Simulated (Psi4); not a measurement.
Input for Psi4:
```
memory 2 GB

molecule {
0 1
  F    -0.00000000   -0.00000000   -1.09952052
  Cl    0.00000000    0.00000000    0.58209910
}

set basis def2-qzvp

energy('b3lyp')
print_variables()
```

Q: What does this run give for the nuclear repulsion energy, number of basis functions, total energy?

A: 
The nuclear repulsion energy is 48.1465 Eh, the number of basis functions is 127 and the total energy comes out as -560.0535 Eh.
